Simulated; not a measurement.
Mo III, 40 electrons, occupied as [Ar] 3d10 4s1 4p6 4d5 (not the ground configuration). Calculated with a radial shooting solver on a logarithmic mesh with Libxc functionals: non-relativistic Kohn-Sham, PBE, spin-polarised, spherical densities, point nucleus; open shells are filled with parallel spins first (spin-orbit coupling, left out, can overturn this in heavy ions); relativity is left out, which matters for an element this heavy.

Unscreened Slater integrals over Kohn-Sham orbitals (cm^-1). They are taken over the spin-up orbitals.

| integral | value |
|---|---|
| F0(4d,4d) | 121470 |
| F2(4d,4d) | 61109 |
| F4(4d,4d) | 39961 |
| F0(4d,4p) | 137190 |
| F2(4d,4p) | 67414 |
| G1(4d,4p) | 84086 |
| G3(4d,4p) | 51346 |
| F0(4d,4s) | 141160 |
| G2(4d,4s) | 61303 |
| F0(4d,3d) | 164510 |
| F2(4d,3d) | 29264 |
| F4(4d,3d) | 12525 |
| G0(4d,3d) | 9367.1 |
| G2(4d,3d) | 10520 |
| G4(4d,3d) | 7913.1 |
| F0(4p,4p) | 160990 |
| F2(4p,4p) | 84889 |
| F0(4p,4s) | 167590 |
| G1(4p,4s) | 114400 |
| F0(4p,3d) | 208730 |
| F2(4p,3d) | 47582 |
| G1(4p,3d) | 15183 |
| G3(4p,3d) | 14652 |
| F0(4s,4s) | 175180 |
| F0(4s,3d) | 223790 |
| G2(4s,3d) | 17562 |
| F0(3d,3d) | 482420 |
| F2(3d,3d) | 237950 |
| F4(3d,3d) | 151250 |

Derived for the open shells (J is the average intra-shell exchange parameter used in DFT+U). 4d: Racah B = F2/49 - 5 F4/441 = 794.1 cm^-1, C = 35 F4/441 = 3171 cm^-1, C/B = 3.99, F4/F2 = 0.654, J = (F2 + F4)/14 = 7219 cm^-1.

Run time: the calculation behind this took 0.24 s on one thread (processor not recorded).
